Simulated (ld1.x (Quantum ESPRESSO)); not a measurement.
Building the PAW potential for protactinium (Pa) (LDA (PZ), fully relativistic).

The input file (ld1.x (Quantum ESPRESSO) 7.5):

```
&input
   title='Pa', zed=91., rel=2, dft='PZ', iswitch=3,
   config='[Rn] 5f2 6d1 7s1.5 7p0', rel_dist='average',
   nld=7, rlderiv=4.30, eminld=-6.0, emaxld=5.0, deld=0.02
 /
 &inputp
   pseudotype=3, lpaw=.true., tm=.true., lloc=-1, rcloc=3.50,
   nlcc=.true., new_core_ps=.true., rcore=0.95,
   which_augfun='BG', rmatch_augfun=1.15,
   file_pseudopw='Pa.UPF', file_wfcaegen='ae.wfc', file_wfcncgen='nc.wfc', file_beta='beta', file_chi='chi', file_wfcusgen='us.wfc'
 /
8
6S  1  0   2.00   0.00  2.50  2.80  0.0
7S  2  0   1.50   0.00  2.50  2.80  0.0
6P  2  1   6.00   0.00  3.10  3.70  0.0
7P  3  1   0.00   0.00  3.10  3.70  0.0
6D  3  2   1.00   0.00  3.75  3.95  0.0
6D  3  2   0.00   0.25  3.75  3.95  0.0
5F  4  3   2.00   0.00  1.05  1.20  0.0
5F  4  3   0.00   4.90  1.05  1.20  0.0
 &test
   configts(1)='5f2 6s2 6p6 6d1 7s1.5 7p0'
 /
```

Command:

```bash
ld1.x < Pa.in > Pa.out
```

Resulting log (shortened: banner, matrices, multipoles, cross overlaps and the repeated all-electron block are left out):

```
Program LD1 v.7.5
     --------------------------- All-electron run ----------------------------

     Pa
     dirac relativistic calculation

     atomic number is 91.00
     dft =PZ   lsd =0 sic =0 latt =0  beta=0.20 tr2=1.0E-14
     Exchange-correlation= PZ
                           (   1   1   0   0   0   0   0)
     mesh =1291 r(mesh) = 100.90107 a.u. xmin = -7.00 dx = 0.01250
     1 Ry =  13.60569312 eV, c = 137.03599908

     n l j   nl                  e(Ry)          e(Ha)          e(eV)
     Spin orbit split results
     1 0 0.5 1S 1( 2.00)     -8284.2563     -4142.1282   -112713.0494
     2 0 0.5 2S 1( 2.00)     -1540.9486      -770.4743    -20965.6743
     2 1 0.5 2P 1( 2.00)     -1485.4271      -742.7136    -20210.2654
     2 1 1.5 2P 1( 4.00)     -1219.0799      -609.5399    -16586.4265
     3 0 0.5 3S 1( 2.00)      -387.5706      -193.7853     -5273.1668
     3 1 0.5 3P 1( 2.00)      -362.3573      -181.1786     -4930.1221
     3 1 1.5 3P 1( 4.00)      -301.1759      -150.5880     -4097.7069
     4 0 0.5 4S 1( 2.00)       -98.0764       -49.0382     -1334.3969
     4 1 0.5 4P 1( 2.00)       -86.7721       -43.3861     -1180.5949
     4 1 1.5 4P 1( 4.00)       -70.8932       -35.4466      -964.5510
     3 2 1.5 3D 1( 4.00)      -261.0715      -130.5357     -3552.0582
     3 2 2.5 3D 1( 6.00)      -248.5842      -124.2921     -3382.1602
     5 0 0.5 5S 1( 2.00)       -21.7719       -10.8860      -296.2222
     5 1 0.5 5P 1( 2.00)       -17.4204        -8.7102      -237.0163
     5 1 1.5 5P 1( 4.00)       -13.7007        -6.8503      -186.4071
     4 2 1.5 4D 1( 4.00)       -52.8351       -26.4175      -718.8578
     4 2 2.5 4D 1( 6.00)       -49.9071       -24.9536      -679.0214
     6 0 0.5 6S 1( 2.00)        -3.5668        -1.7834       -48.5294
     5 2 1.5 5D 1( 4.00)        -7.3482        -3.6741       -99.9775
     5 2 2.5 5D 1( 6.00)        -6.8009        -3.4004       -92.5305
     4 3 2.5 4F 1( 6.00)       -26.1724       -13.0862      -356.0934
     4 3 3.5 4F 1( 8.00)       -25.4175       -12.7088      -345.8230
     6 1 0.5 6P 1( 2.00)        -2.3212        -1.1606       -31.5820
     6 1 1.5 6P 1( 4.00)        -1.7147        -0.8573       -23.3292
     5 3 2.5 5F 1( 0.86)        -0.4151        -0.2075        -5.6475
     5 3 3.5 5F 1( 1.14)        -0.3633        -0.1817        -4.9434
     6 2 1.5 6D 1( 0.40)        -0.4026        -0.2013        -5.4771
     6 2 2.5 6D 1( 0.60)        -0.3651        -0.1826        -4.9678
     7 0 0.5 7S 1( 1.50)        -0.4986        -0.2493        -6.7844
     7 1 0.5 7P 1( 0.00)        -0.2828        -0.1414        -3.8479
     7 1 1.5 7P 1( 0.00)        -0.2260        -0.1130        -3.0748
     Averaged results
     1 0     1S 1( 2.00)     -8284.2563     -4142.1282   -112713.0494
     2 0     2S 1( 2.00)     -1540.9486      -770.4743    -20965.6743
     2 1     2P 1( 6.00)     -1307.8623      -653.9311    -17794.3728
     3 0     3S 1( 2.00)      -387.5706      -193.7853     -5273.1668
     3 1     3P 1( 6.00)      -321.5697      -160.7848     -4375.1786
     4 0     4S 1( 2.00)       -98.0764       -49.0382     -1334.3969
     4 1     4P 1( 6.00)       -76.1862       -38.0931     -1036.5656
     3 2     3D 1(10.00)      -253.5791      -126.7895     -3450.1194
     5 0     5S 1( 2.00)       -21.7719       -10.8860      -296.2222
     5 1     5P 1( 6.00)       -14.9406        -7.4703      -203.2768
     4 2     4D 1(10.00)       -51.0783       -25.5392      -694.9560
     6 0     6S 1( 2.00)        -3.5668        -1.7834       -48.5294
     5 2     5D 1(10.00)        -7.0198        -3.5099       -95.5093
     4 3     4F 1(14.00)       -25.7410       -12.8705      -350.2246
     6 1     6P 1( 6.00)        -1.9169        -0.9584       -26.0801
     5 3     5F 1( 2.00)        -0.3855        -0.1928        -5.2451
     6 2     6D 1( 1.00)        -0.3801        -0.1900        -5.1715
     7 0     7S 1( 1.50)        -0.4986        -0.2493        -6.7844
     7 1     7P 1( 0.00)        -0.2449        -0.1225        -3.3325

     final scf error:  6.0E-15 reached in  41 iterations

     Etot =  -54576.262506 Ry,  -27288.131253 Ha, -742547.879458 eV

     Ekin =   66563.037498 Ry,   33281.518749 Ha,  905636.261526 eV
     Encl = -140617.654757 Ry,  -70308.827378 Ha,-1913200.658297 eV
     Eh   =   20388.677730 Ry,   10194.338865 Ha,  277402.092373 eV
     Exc  =    -910.322976 Ry,    -455.161488 Ha,  -12385.575060 eV

     normalization and overlap integrals

     s(1S/1S) =  1.000000  <r> =   0.0139  <r2> =    0.0003  r(max) =   0.0082
     s(2S/2S) =  1.000000  <r> =   0.0575  <r2> =    0.0040  r(max) =   0.0492
     s(2P/2P) =  1.000000  <r> =   0.0466  <r2> =    0.0028  r(max) =   0.0360
     s(2P/2P) =  1.000000  <r> =   0.0567  <r2> =    0.0039  r(max) =   0.0440
     s(3S/3S) =  1.000000  <r> =   0.1496  <r2> =    0.0258  r(max) =   0.1390
     s(3P/3P) =  1.000000  <r> =   0.1407  <r2> =    0.0232  r(max) =   0.1289
     s(3P/3P) =  1.000000  <r> =   0.1589  <r2> =    0.0293  r(max) =   0.1461
     s(4S/4S) =  1.000000  <r> =   0.3258  <r2> =    0.1200  r(max) =   0.3093
     s(4P/4P) =  1.000000  <r> =   0.3243  <r2> =    0.1199  r(max) =   0.3055
     s(4P/4P) =  1.000000  <r> =   0.3608  <r2> =    0.1479  r(max) =   0.3419
     s(3D/3D) =  1.000000  <r> =   0.1370  <r2> =    0.0220  r(max) =   0.1138
     s(3D/3D) =  1.000000  <r> =   0.1424  <r2> =    0.0237  r(max) =   0.1181
     s(5S/5S) =  1.000000  <r> =   0.6822  <r2> =    0.5205  r(max) =   0.6467
     s(5P/5P) =  1.000000  <r> =   0.7111  <r2> =    0.5681  r(max) =   0.6631
     s(5P/5P) =  1.000000  <r> =   0.7910  <r2> =    0.7026  r(max) =   0.7420
     s(4D/4D) =  1.000000  <r> =   0.3581  <r2> =    0.1478  r(max) =   0.3293
     s(4D/4D) =  1.000000  <r> =   0.3691  <r2> =    0.1568  r(max) =   0.3376
     s(6S/6S) =  1.000000  <r> =   1.5104  <r2> =    2.5489  r(max) =   1.3863
     s(5D/5D) =  1.000000  <r> =   0.8916  <r2> =    0.9034  r(max) =   0.7998
     s(5D/5D) =  1.000000  <r> =   0.9203  <r2> =    0.9627  r(max) =   0.8304
     s(4F/4F) =  1.000000  <r> =   0.3597  <r2> =    0.1519  r(max) =   0.2870
     s(4F/4F) =  1.000000  <r> =   0.3652  <r2> =    0.1564  r(max) =   0.2942
     s(6P/6P) =  1.000000  <r> =   1.6943  <r2> =    3.2287  r(max) =   1.5131
     s(6P/6P) =  1.000000  <r> =   1.9354  <r2> =    4.2205  r(max) =   1.7145
     s(5F/5F) =  1.000000  <r> =   1.5746  <r2> =    3.1515  r(max) =   1.1070
     s(5F/5F) =  1.000000  <r> =   1.6341  <r2> =    3.4260  r(max) =   1.1209
     s(6D/6D) =  1.000000  <r> =   3.0578  <r2> =   10.9613  r(max) =   2.4028
     s(6D/6D) =  1.000000  <r> =   3.2213  <r2> =   12.1749  r(max) =   2.4946
     s(7S/7S) =  1.000000  <r> =   3.9436  <r2> =   17.4455  r(max) =   3.4526
     s(7P/7P) =  1.000000  <r> =   4.9207  <r2> =   27.2864  r(max) =   4.2701
     s(7P/7P) =  1.000000  <r> =   5.5788  <r2> =   35.0179  r(max) =   4.8387

     ------------------------ End of All-electron run ------------------------

     --------------------- Generating PAW atomic setup --------------------

      Generating local potential from pseudized AE potential:
      Matching radius rcloc =   3.5000

      Local pseudo, rcloc= 3.540 Estimated cut-off energy=     1.91 Ry

      Computing core charge for nlcc:

       r > 0.95 : true rho core
      Core charge pseudized with two Bessel functions
      Integrated core pseudo-charge :  29.85

     Fully relativistic calculation: |psi|^2

     Wfc 6S LC norm =  0.99972214 SC norm =  0.00027786 missing  0.00000000
     Speed at rcutus      0.295 a.u.,  v/c =  0.002150,  (v/c)^2 = -0.00000462

     Wfc 7S LC norm =  0.99996018 SC norm =  0.00003873 missing  0.00000109
     Speed at rcutus      0.502 a.u.,  v/c =  0.003661,  (v/c)^2 =  0.00001340

     Wfc 6P LC norm =  0.99977976 SC norm =  0.00022024 missing  0.00000000
     Speed at rcutus      0.124 a.u.,  v/c =  0.000905,  (v/c)^2 = -0.00000082

     Wfc 6P LC norm =  0.99983053 SC norm =  0.00016944 missing  0.00000003
     Speed at rcutus      0.167 a.u.,  v/c =  0.001221,  (v/c)^2 = -0.00000149

     Wfc 7P LC norm =  0.99997526 SC norm =  0.00002460 missing  0.00000014
     Speed at rcutus      0.365 a.u.,  v/c =  0.002663,  (v/c)^2 =  0.00000709

     Wfc 7P LC norm =  0.99998033 SC norm =  0.00001757 missing  0.00000210
     Speed at rcutus      0.313 a.u.,  v/c =  0.002283,  (v/c)^2 =  0.00000521

     Wfc 6D LC norm =  0.99993399 SC norm =  0.00006598 missing  0.00000003
     Speed at rcutus      0.256 a.u.,  v/c =  0.001872,  (v/c)^2 =  0.00000350

     Wfc 6D LC norm =  0.99994099 SC norm =  0.00005765 missing  0.00000136
     Speed at rcutus      0.282 a.u.,  v/c =  0.002060,  (v/c)^2 =  0.00000424

     Wfc 5F LC norm =  0.99973833 SC norm =  0.00026167 missing  0.00000000
     Speed at rcutus      2.608 a.u.,  v/c =  0.019030,  (v/c)^2 =  0.00036214

     Wfc 5F LC norm =  0.99975253 SC norm =  0.00024730 missing  0.00000017
     Speed at rcutus      2.574 a.u.,  v/c =  0.018787,  (v/c)^2 =  0.00035295
      Wfc-us  6S rcutus= 2.827  Estimated cut-off energy=     7.28 Ry
      Wfc-us  7S rcutus= 2.827  Estimated cut-off energy=    14.80 Ry
      Wfc-us  6P rcutus= 3.722  Estimated cut-off energy=     6.62 Ry
      Wfc-us  6P rcutus= 3.722  Estimated cut-off energy=     6.44 Ry
      Wfc-us  7P rcutus= 3.722  Estimated cut-off energy=     5.20 Ry
      Wfc-us  7P rcutus= 3.722  Estimated cut-off energy=    12.09 Ry
      Wfc-us  6D rcutus= 3.912  Estimated cut-off energy=     7.65 Ry
      Wfc-us  6D rcutus= 3.912  Estimated cut-off energy=     7.61 Ry
      Wfc-us  6D rcutus= 3.912  Estimated cut-off energy=    13.35 Ry
      Wfc-us  6D rcutus= 3.912  Estimated cut-off energy=    12.93 Ry
      Wfc-us  5F rcutus= 1.208  Estimated cut-off energy=   105.01 Ry
      Wfc-us  5F rcutus= 1.208  Estimated cut-off energy=   104.82 Ry
      Wfc-us  5F rcutus= 1.208  Estimated cut-off energy=   126.55 Ry
      Wfc-us  5F rcutus= 1.208  Estimated cut-off energy=   124.86 Ry

     Required augmentation: BG   radius:    1.150000
     Message from routine us2paw:
     WARNING: using Bloechl style augmentation functions is not a good idea, as analytical overlap are not implemented in pwscf: use BESSEL or GAUSS instead.
     Message from routine us2paw:
     WARNING: using Bloechl style augmentation functions is not a good idea, as analytical overlap are not implemented in pwscf: use BESSEL or GAUSS instead.
     Message from routine us2paw:
     WARNING: using Bloechl style augmentation functions is not a good idea, as analytical overlap are not implemented in pwscf: use BESSEL or GAUSS instead.
     Message from routine us2paw:
     WARNING: using Bloechl style augmentation functions is not a good idea, as analytical overlap are not implemented in pwscf: use BESSEL or GAUSS instead.
     [... 1 repeated lines left out ...]
     WARNING: using Bloechl style augmentation functions is not a good idea, as analytical overlap are not implemented in pwscf: use BESSEL or GAUSS instead.
     [... 1 repeated lines left out ...]
     WARNING: using Bloechl style augmentation functions is not a good idea, as analytical overlap are not implemented in pwscf: use BESSEL or GAUSS instead.
     [... 1 repeated lines left out ...]
     WARNING: using Bloechl style augmentation functions is not a good idea, as analytical overlap are not implemented in pwscf: use BESSEL or GAUSS instead.
     [... 1 repeated lines left out ...]
     WARNING: using Bloechl style augmentation functions is not a good idea, as analytical overlap are not implemented in pwscf: use BESSEL or GAUSS instead.
     [... 1 repeated lines left out ...]
     WARNING: using Bloechl style augmentation functions is not a good idea, as analytical overlap are not implemented in pwscf: use BESSEL or GAUSS instead.
     [... 1 repeated lines left out ...]
     WARNING: using Bloechl style augmentation functions is not a good idea, as analytical overlap are not implemented in pwscf: use BESSEL or GAUSS instead.
     [... 1 repeated lines left out ...]
     WARNING: using Bloechl style augmentation functions is not a good idea, as analytical overlap are not implemented in pwscf: use BESSEL or GAUSS instead.
     [... 1 repeated lines left out ...]
     WARNING: using Bloechl style augmentation functions is not a good idea, as analytical overlap are not implemented in pwscf: use BESSEL or GAUSS instead.
     [... 1 repeated lines left out ...]
     WARNING: using Bloechl style augmentation functions is not a good idea, as analytical overlap are not implemented in pwscf: use BESSEL or GAUSS instead.
     [... 1 repeated lines left out ...]
     WARNING: using Bloechl style augmentation functions is not a good idea, as analytical overlap are not implemented in pwscf: use BESSEL or GAUSS instead.
     [... 1 repeated lines left out ...]
     WARNING: using Bloechl style augmentation functions is not a good idea, as analytical overlap are not implemented in pwscf: use BESSEL or GAUSS instead.
     [... 1 repeated lines left out ...]
     WARNING: using Bloechl style augmentation functions is not a good idea, as analytical overlap are not implemented in pwscf: use BESSEL or GAUSS instead.
     [... 1 repeated lines left out ...]
     WARNING: using Bloechl style augmentation functions is not a good idea, as analytical overlap are not implemented in pwscf: use BESSEL or GAUSS instead.
     [... 1 repeated lines left out ...]
     WARNING: using Bloechl style augmentation functions is not a good idea, as analytical overlap are not implemented in pwscf: use BESSEL or GAUSS instead.
     [... 1 repeated lines left out ...]
     WARNING: using Bloechl style augmentation functions is not a good idea, as analytical overlap are not implemented in pwscf: use BESSEL or GAUSS instead.
     [... 1 repeated lines left out ...]
     WARNING: using Bloechl style augmentation functions is not a good idea, as analytical overlap are not implemented in pwscf: use BESSEL or GAUSS instead.
     [... 1 repeated lines left out ...]
     WARNING: using Bloechl style augmentation functions is not a good idea, as analytical overlap are not implemented in pwscf: use BESSEL or GAUSS instead.
     [... 1 repeated lines left out ...]
     WARNING: using Bloechl style augmentation functions is not a good idea, as analytical overlap are not implemented in pwscf: use BESSEL or GAUSS instead.
     [... 1 repeated lines left out ...]
     WARNING: using Bloechl style augmentation functions is not a good idea, as analytical overlap are not implemented in pwscf: use BESSEL or GAUSS instead.
     [... 1 repeated lines left out ...]
     WARNING: using Bloechl style augmentation functions is not a good idea, as analytical overlap are not implemented in pwscf: use BESSEL or GAUSS instead.
     [... 1 repeated lines left out ...]
     WARNING: using Bloechl style augmentation functions is not a good idea, as analytical overlap are not implemented in pwscf: use BESSEL or GAUSS instead.
     [... 1 repeated lines left out ...]
     WARNING: using Bloechl style augmentation functions is not a good idea, as analytical overlap are not implemented in pwscf: use BESSEL or GAUSS instead.
     [... 1 repeated lines left out ...]
     WARNING: using Bloechl style augmentation functions is not a good idea, as analytical overlap are not implemented in pwscf: use BESSEL or GAUSS instead.
     [... 1 repeated lines left out ...]
     WARNING: using Bloechl style augmentation functions is not a good idea, as analytical overlap are not implemented in pwscf: use BESSEL or GAUSS instead.
     [... 1 repeated lines left out ...]
     WARNING: using Bloechl style augmentation functions is not a good idea, as analytical overlap are not implemented in pwscf: use BESSEL or GAUSS instead.
     Gaussians generated with zeta:    25.000000

     Estimated PAW energy = -980.715261 Ryd

     ------------------- End of pseudopotential generation -------------------

     Computing logarithmic derivative in   4.29697

       Warning: n=3, l=1 expected 1 nodes, found 0
       Setting wfc to zero for this iteration
       (This warning will only be printed once per wavefunction)

       Zero norm: self consistency problem; state:  9 (l=  1, j=0.5)
     Computing logarithmic derivative in   4.29697
     Computing the partial wave expansion
     R is outside the sphere for l=    0 j= 0.50
     R is outside the sphere for l=    0 j= 0.50
     R is outside the sphere for l=    1 j= 0.50
     R is outside the sphere for l=    1 j= 0.50
     R is outside the sphere for l=    1 j= 1.50
     R is outside the sphere for l=    1 j= 1.50
     R is outside the sphere for l=    2 j= 1.50
     R is outside the sphere for l=    2 j= 1.50
     R is outside the sphere for l=    2 j= 2.50
     R is outside the sphere for l=    2 j= 2.50
     R is outside the sphere for l=    3 j= 2.50
     R is outside the sphere for l=    3 j= 2.50
     R is outside the sphere for l=    3 j= 3.50
     R is outside the sphere for l=    3 j= 3.50

     ---------------------- Testing the pseudopotential ----------------------

     Pa
     dirac relativistic calculation

     atomic number is 91.00   valence charge is 13.00
     dft = SLA  PZ   NOGX NOGC   lsd =0 sic =0 latt =0  beta=0.20 tr2=1.0E-14
     mesh =1291 r(mesh) = 100.90107 xmin = -7.00 dx = 0.01250

     n l  j  nl             e AE (Ry)       e PS (Ry)    De AE-PS (Ry)
     4 3 2.5 5F   1( 0.86)       -0.41508       -0.41508        0.00000
     4 3 3.5 5F   1( 1.14)       -0.36333       -0.36333        0.00000
     1 0 0.5 6S   1( 2.00)       -3.56685       -3.56685        0.00000
     2 1 0.5 6P   1( 2.00)       -2.32124       -2.32124       -0.00000
     2 1 1.5 6P   1( 4.00)       -1.71466       -1.71466       -0.00000
     3 2 1.5 6D   1( 0.40)       -0.40256       -0.40256        0.00000
     3 2 2.5 6D   1( 0.60)       -0.36513       -0.36513        0.00000
     2 0 0.5 7S   1( 1.50)       -0.49864       -0.49864        0.00000
     3 1 0.5 7P   1( 0.00)       -0.28281       -0.28281        0.00000
     3 1 1.5 7P   1( 0.00)       -0.22599       -0.22599        0.00000

     eps = 3.4E-15  iter =  6

     Etot =  -54576.262506 Ry,  -27288.131253 Ha, -742547.879458 eV
     Etotps =  -980.715262 Ry,    -490.357631 Ha,  -13343.310892 eV

     Ekin =     187.628320 Ry,      93.814160 Ha,    2552.813349 eV
     Encl =    -326.965280 Ry,    -163.482640 Ha,   -4448.589265 eV
     Ehrt =      68.944676 Ry,      34.472338 Ha,     938.040106 eV
     Ecxc =    -910.322978 Ry,    -455.161489 Ha,  -12385.575083 eV
     (Ecc =     -87.303767 Ry,     -43.651883 Ha,   -1187.828261 eV)

     ---------------------- End of pseudopotential test ----------------------
```

Generation and configuration tests took about 2.9 s on one core of a shared server CPU.

Transferability test of the new file with ld1.x, input:

```
&input
   title='Pa', zed=91., rel=2, dft='PZ', iswitch=2,
   config='[Rn] 5f2 6d1 7s1.5 7p0', rel_dist='average'
 /
 &test
   file_pseudo='Pa.UPF', nconf=8,
   configts(1)='5f2 6s2 6p6 6d1 7s1.5 7p0',
   configts(2)='5f2 6s2 6p6 6d1 7s2 7p0',
   configts(3)='5f2 6s2 6p6 6d1 7s1 7p0',
   configts(4)='5f2 6s2 6p6 6d1 7s0 7p0',
   configts(5)='5f2 6s2 6p6 6d1 7s0 7p1',
   configts(6)='5f2 6s2 6p6 6d0 7s0 7p0',
   configts(7)='5f2 6s1 6p6 6d1 7s2 7p0',
   configts(8)='5f2 6s2 6p6 6d1.5 7s1.5 7p0'
 /
```

```bash
ld1.x < Pa.test.in > Pa.test.out
```

Pseudopotential blocks of its output, shortened (energy terms left out; the distinct warnings before each block abridged to one line each):

```
     Warning: n=3, l=1 expected 1 nodes, found 0
     ---------------------- Testing the pseudopotential ----------------------

     n l  j  nl             e AE (Ry)       e PS (Ry)    De AE-PS (Ry)
     4 3 2.5 5F   1( 0.86)       -0.41508       -0.41508        0.00000
     4 3 3.5 5F   1( 1.14)       -0.36333       -0.36333        0.00000
     1 0 0.5 6S   1( 2.00)       -3.56685       -3.56685        0.00000
     2 1 0.5 6P   1( 2.00)       -2.32124       -2.32124       -0.00000
     2 1 1.5 6P   1( 4.00)       -1.71466       -1.71466       -0.00000
     3 2 1.5 6D   1( 0.40)       -0.40256       -0.40256        0.00000
     3 2 2.5 6D   1( 0.60)       -0.36513       -0.36513        0.00000
     2 0 0.5 7S   1( 1.50)       -0.49864       -0.49864        0.00000
     3 1 0.5 7P   1( 0.00)       -0.28281       -0.28281        0.00000
     3 1 1.5 7P   1( 0.00)       -0.22599       -0.22599        0.00000

     eps = 3.4E-15  iter =  6

     Etot =  -54576.262506 Ry,  -27288.131253 Ha, -742547.879459 eV
     Etotps =  -980.715262 Ry,    -490.357631 Ha,  -13343.310892 eV

     ---------------------- End of pseudopotential test ----------------------
```

The test run then stopped with an error in new_paw_hamiltonian: “negative rho”.
